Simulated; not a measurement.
Spin states of [SiCl2]+, started from a rough parent molecule geometry. Each multiplicity (2, 4) was relaxed separately from this start (or a copy with other small noise):

```xyz
3

Si    -0.0090     0.0207     0.8663
Cl     1.0512     1.1730    -0.4238
Cl    -1.0422    -1.1937    -0.4425
```

Charge 1. Energies are electronic, without zero-point terms. Only these multiplicities were tried. The multiplicity alone is fixed; the spatial state is the one that the search reached.

Q: What spin state does B3LYP (VWN5)/def2-TZVP (unrestricted) prefer here?

A: Doublet < quartet. The doublet lies lowest; the quartet follows 98.2 kcal/mol above it.

```tsv
state	ΔE (kcal/mol)	<S²>	point group	bonding	Hessian
doublet	0.0	0.75	C2v	same bonds, bent, 123°	minimum
quartet	98.2	3.76	C2v	same bonds, bent, 85°	minimum
```

- doublet: distances Si1–Cl2 1.978 Å, Si1–Cl3 1.978 Å; angles at Si1 123°.
- quartet: distances Si1–Cl2 2.111 Å, Si1–Cl3 2.111 Å; angles at Si1 85°.
